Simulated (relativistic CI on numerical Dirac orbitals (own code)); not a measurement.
# Sensitivity of the levels of Ds43+ to α and to the nuclear radius

These numbers are calculated, not measured: Dirac-Coulomb-Breit CI, KLI orbitals optimised for each configuration, derivatives by finite differences, unscaled Slater integrals, QED left out (own radial code, finite nucleus).

Configuration list (outside the closed core [Kr] 4d10 4f14): 5s2.5p5, 5s.5p6, 5s2.5p4.5d, 5s2.5p4.5f, 5s.5p5.5d, 5s.5p5.5f. Double excitations out of closed p, d and f shells are left out; levels of such configurations are missing from the list, as are those of other unlisted configurations, and high levels can miss mixing partners.

With x = (α/α₀)² − 1 an excitation energy changes as ω = ω₀ + qx; K = 2q/ω₀ is the relative enhancement. Terms are leading LS components, so labels can repeat. The field-shift factor is F = δν/δ⟨r²⟩ for the transition from the lowest level.

Lowest level 5s2.5p5 2P°_3/2.

| Level | ω₀ (cm⁻¹) | q (cm⁻¹) | F (GHz/fm²) |
| --- | --- | --- | --- |
| 5s2.5p4.5d 4D_3/2 | 1271228 | 85230 | 241 |
| 5s2.5p4.5d 4D_5/2 | 1294453 | 93820 | 240 |
| 5s2.5p4.5d 4P_1/2 | 1298492 | 94630 | 196 |
| 5s2.5p4.5d 2F_7/2 | 1306027 | 86460 | 235 |
| 5s2.5p4.5d 2D_3/2 | 1368349 | 91760 | 244 |
| 5s2.5p4.5d 2F_7/2 | 1586023 | 405300 | 332 |
| 5s2.5p4.5d 4F_9/2 | 1591619 | 404500 | 330 |
| 5s2.5p4.5d 2P_1/2 | 1629549 | 425600 | 153 |
| 5s2.5p4.5d 2D_5/2 | 1687428 | 406000 | 349 |
| 5s2.5p4.5d 2P_3/2 | 1736097 | 415100 | 326 |
| 5s2.5p4.5d 2D_5/2 | 1764100 | 419300 | 303 |
| 5s2.5p5 2P°_1/2 | 1864822 | 3.189e+06 | -5520 |
| 5s.5p6 2S_1/2 | 2806902 | 3.396e+06 | -24100 |
| 5s2.5p4.5d 4D_1/2 | 3105202 | 3.291e+06 | -5390 |
| 5s2.5p4.5d 4F_3/2 | 3141559 | 3.292e+06 | -5290 |
| 5s2.5p4.5d 4F_5/2 | 3164568 | 3.283e+06 | -5290 |
| 5s2.5p4.5d 2G_7/2 | 3172304 | 3.28e+06 | -5290 |
| 5s2.5p4.5f 2F°_5/2 | 3247471 | 446600 | 207 |
| 5s2.5p4.5f 2D°_3/2 | 3258584 | 445100 | 230 |
| 5s2.5p4.5f 4F°_7/2 | 3270786 | 438200 | 364 |
| 5s2.5p4.5f 4D°_1/2 | 3279576 | 437600 | 299 |
| 5s2.5p4.5d 2D_5/2 | 3280208 | 3.232e+06 | -5170 |
| 5s2.5p4.5d 2S_1/2 | 3285382 | 3.227e+06 | -6390 |

At this charge energies of transitions that change n are usually good to better than 1 %, and those within a shell (Δn = 0) to a few per cent.

Q: Which transition from the lowest level has the largest |K|?

A: 5s2.5p5 2P°_1/2 at 1864822 cm⁻¹, K = 3.42.
